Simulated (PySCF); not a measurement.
H3S, charge +1, quintet, at a GFN2-xTB geometry of the parent state (a higher spin typed on purpose: for a closed-shell molecule this is an excited state); MP2/6-31G in PySCF.

Here is a job for PySCF.
```python
from pyscf import gto, scf, mp

mol = gto.Mole()
mol.atom = '''
    S     0.008152   -0.006678    0.114753
    H    -0.525802    1.066360   -0.517771
    H     1.091325   -0.058028   -0.698085
    H    -0.695957   -0.901485   -0.620200
'''
mol.basis = '6-31g'
mol.charge = 1
mol.spin = 4
mol.verbose = 4
mol.build()

mf = scf.UHF(mol)
mf.kernel()

pt = mp.MP2(mf)
pt.kernel()
print('E(MP2) = %.10f' % pt.e_tot)
mf.analyze()
```

What the program printed (banner, timings and long lists left out):

```
PySCF version 2.14.0

[INPUT] verbose = 4
[INPUT] num. atoms = 4
[INPUT] num. electrons = 18
[INPUT] charge = 1
[INPUT] spin (= nelec alpha-beta = 2S) = 4
[INPUT] symmetry False subgroup None
[INPUT] Mole.unit = angstrom
[INPUT] Symbol           X                Y                Z      unit          X                Y                Z       unit  Magmom
[INPUT]  1 S      0.008152000000  -0.006678000000   0.114753000000 AA    0.015405047367  -0.012619591060   0.216851741972 Bohr   0.0
[INPUT]  2 H     -0.525802000000   1.066360000000  -0.517771000000 AA   -0.993621775749   2.015128350191  -0.978445385242 Bohr   0.0
[INPUT]  3 H      1.091325000000  -0.058028000000  -0.698085000000 AA    2.062305362891  -0.109657027556  -1.319189461667 Bohr   0.0
[INPUT]  4 H     -0.695957000000  -0.901485000000  -0.620200000000 AA   -1.315168124474  -1.703559755404  -1.172008142455 Bohr   0.0

nuclear repulsion = 19.5454587616783
number of shells = 13
number of NR pGTOs = 58
number of NR cGTOs = 19
basis = 6-31g
ecp = {}

******** <class 'pyscf.scf.uhf.UHF'> ********
method = UHF
initial guess = minao
damping factor = 0
level_shift factor = 0
DIIS = <class 'pyscf.scf.diis.CDIIS'>
diis_start_cycle = 1
diis_space = 8
diis_damp = 0
SCF conv_tol = 1e-09
SCF conv_tol_grad = None
SCF max_cycles = 50
direct_scf = True
direct_scf_tol = 1e-13
number electrons alpha = 11  beta = 7
Set gradient conv threshold to 3.16228e-05
init E= -399.156407691973

cycle= 1 E= -398.070294779817  delta_E= 1.09  |g|= 0.389  |ddm|= 5.12

cycle= 2 E= -398.201954936461  delta_E= -0.132  |g|= 0.0764  |ddm|= 1.93

cycle= 3 E= -398.208045237845  delta_E= -0.00609  |g|= 0.0297  |ddm|= 0.373
cycle= 4 E= -398.210976179344  delta_E= -0.00293  |g|= 0.0181  |ddm|= 0.358
cycle= 5 E= -398.212986313478  delta_E= -0.00201  |g|= 0.0159  |ddm|= 0.315
cycle= 6 E= -398.216550962565  delta_E= -0.00356  |g|= 0.0119  |ddm|= 0.672
cycle= 7 E= -398.218885587814  delta_E= -0.00233  |g|= 0.00559  |ddm|= 0.752
cycle= 8 E= -398.219004325637  delta_E= -0.000119  |g|= 0.0051  |ddm|= 0.0815
cycle= 9 E= -398.219115152512  delta_E= -0.000111  |g|= 0.001  |ddm|= 0.172
cycle= 10 E= -398.219116540109  delta_E= -1.39e-06  |g|= 0.00102  |ddm|= 0.0304
cycle= 11 E= -398.219121852212  delta_E= -5.31e-06  |g|= 0.000341  |ddm|= 0.0255
cycle= 12 E= -398.219122891386  delta_E= -1.04e-06  |g|= 0.000205  |ddm|= 0.00757
cycle= 13 E= -398.219123318125  delta_E= -4.27e-07  |g|= 0.000149  |ddm|= 0.00551
cycle= 14 E= -398.219123507993  delta_E= -1.9e-07  |g|= 6.67e-05  |ddm|= 0.00343
cycle= 15 E= -398.2191235363  delta_E= -2.83e-08  |g|= 2.18e-05  |ddm|= 0.00202
cycle= 16 E= -398.219123539466  delta_E= -3.17e-09  |g|= 5.61e-06  |ddm|= 0.000465
cycle= 17 E= -398.219123539623  delta_E= -1.57e-10  |g|= 1.02e-06  |ddm|= 7.2e-05
Extra cycle  E= -398.219123539625  delta_E= -2.27e-12  |g|= 5.89e-07  |ddm|= 6.76e-06
converged SCF energy = -398.219123539625  <S^2> = 6.0140959  2S+1 = 5.0056352

******** <class 'pyscf.mp.ump2.UMP2'> ********
nocc = (np.int64(11), np.int64(7)), nmo = (19, 19)
E(UMP2) = -398.255314741079  E_corr = -0.0361912014537622
E(SCS-UMP2) = -398.257593358111  E_corr = -0.0384698184859733
E_corr(same-spin) = -0.00572264222139391
E_corr(oppo-spin) = -0.0304685592323683
E(MP2) = -398.2553147411
**** SCF Summaries ****
Total Energy =                        -398.219123539625286
Nuclear Repulsion Energy =              19.545458761678269
One-electron Energy =                 -581.070735814473665
Two-electron Energy =                  163.306153513170074
Two-electron Coulomb Energy =          189.178014846407876
DFT Exchange-Correlation Energy =      -25.871861333237803
**** MO energy ****
                             alpha | beta                alpha | beta
MO #1   energy= -92.4384568409161  | -92.4119166606133  occ= 1 | 1
MO #2   energy= -9.46678978176529  | -9.43609553788398  occ= 1 | 1
MO #3   energy= -7.16011391157351  | -7.11498433252131  occ= 1 | 1
MO #4   energy= -7.15553778782606  | -7.10472748407881  occ= 1 | 1
MO #5   energy= -7.1395253952347   | -7.10155718321848  occ= 1 | 1
MO #6   energy= -1.5404958648983   | -1.29104123016476  occ= 1 | 1
MO #7   energy= -1.10439143484899  | -0.901586209414097 occ= 1 | 1
MO #8   energy= -1.05621663882464  | -0.459294407328988 occ= 1 | 0
MO #9   energy= -0.986471716977703 | -0.396928048131248 occ= 1 | 0
MO #10  energy= -0.548589258541036 | -0.115756177878547 occ= 1 | 0
MO #11  energy= -0.49992973955419  | -0.00459424332391911 occ= 1 | 0
MO #12  energy= -0.151842550501348 | -0.00276570468592729 occ= 0 | 0
MO #13  energy= 0.122215203367255  | 0.194371913511042  occ= 0 | 0
MO #14  energy= 0.127125156481201  | 0.22437325128382   occ= 0 | 0
MO #15  energy= 0.157765443815534  | 0.235178849266359  occ= 0 | 0
MO #16  energy= 0.354404347857732  | 0.417999450943008  occ= 0 | 0
MO #17  energy= 0.67698816184979   | 0.749104947350373  occ= 0 | 0
MO #18  energy= 0.710905714606571  | 0.89369359864352   occ= 0 | 0
MO #19  energy= 0.739353176316003  | 0.902308267190791  occ= 0 | 0

To work with the spin densities directly, `use mulliken_meta_spin()` only printing them here.

 ** Mulliken spin pop alpha/beta on meta-lowdin orthogonal AOs **
 ** Mulliken Spin Density (per AO)  **
spin_pop of  0 S 1s        0.00000
spin_pop of  0 S 2s        0.00000
spin_pop of  0 S 3s        0.15951
spin_pop of  0 S 4s        0.00238
spin_pop of  0 S 2px       0.00005
spin_pop of  0 S 2py       0.00001
spin_pop of  0 S 2pz       0.00005
spin_pop of  0 S 3px       0.82980
spin_pop of  0 S 3py       0.38185
spin_pop of  0 S 3pz       0.81968
spin_pop of  0 S 4px       0.02427
spin_pop of  0 S 4py       0.01743
spin_pop of  0 S 4pz       0.01134
spin_pop of  1 H 1s       -0.01150
spin_pop of  1 H 2s        0.00365
spin_pop of  2 H 1s        0.83518
spin_pop of  2 H 2s        0.04556
spin_pop of  3 H 1s        0.83518
spin_pop of  3 H 2s        0.04556
 ** Mulliken Spin Density (per atom)  **
spin density of  0 S =      2.24639
spin density of  1 H =     -0.00785
spin density of  2 H =      0.88074
spin density of  3 H =      0.88073
 ** Mulliken pop alpha/beta on meta-lowdin orthogonal AOs **
 ** Mulliken pop       alpha | beta **
pop of  0 S 1s        1.00000 | 1.00000
pop of  0 S 2s        0.99999 | 0.99999
pop of  0 S 3s        0.87685 | 0.71733
pop of  0 S 4s        0.00336 | 0.00098
pop of  0 S 2px       1.00000 | 0.99995
pop of  0 S 2py       1.00000 | 0.99998
pop of  0 S 2pz       0.99999 | 0.99995
pop of  0 S 3px       0.94295 | 0.11315
pop of  0 S 3py       0.88131 | 0.49946
pop of  0 S 3pz       0.86328 | 0.04360
pop of  0 S 4px       0.02701 | 0.00274
pop of  0 S 4py       0.02952 | 0.01209
pop of  0 S 4pz       0.01271 | 0.00136
pop of  1 H 1s        0.38447 | 0.39597
pop of  1 H 2s        0.00983 | 0.00618
pop of  2 H 1s        0.93619 | 0.10101
pop of  2 H 2s        0.04819 | 0.00263
pop of  3 H 1s        0.93618 | 0.10101
pop of  3 H 2s        0.04819 | 0.00263
In total            11.00000 | 7.00000
 ** Mulliken atomic charges   ( Nelec_alpha | Nelec_beta ) **
charge of  0S =      0.97247  (     8.63696      6.39057 )
charge of  1H =      0.20355  (     0.39430      0.40215 )
charge of  2H =     -0.08801  (     0.98437      0.10364 )
charge of  3H =     -0.08801  (     0.98437      0.10364 )

WARN: System has nonzero charge 1; the dipole moment is origin-dependent.
Location of origin: [0. 0. 0.]

Dipole moment(X, Y, Z, Debye): -0.74925,  1.63335,  0.49480
```
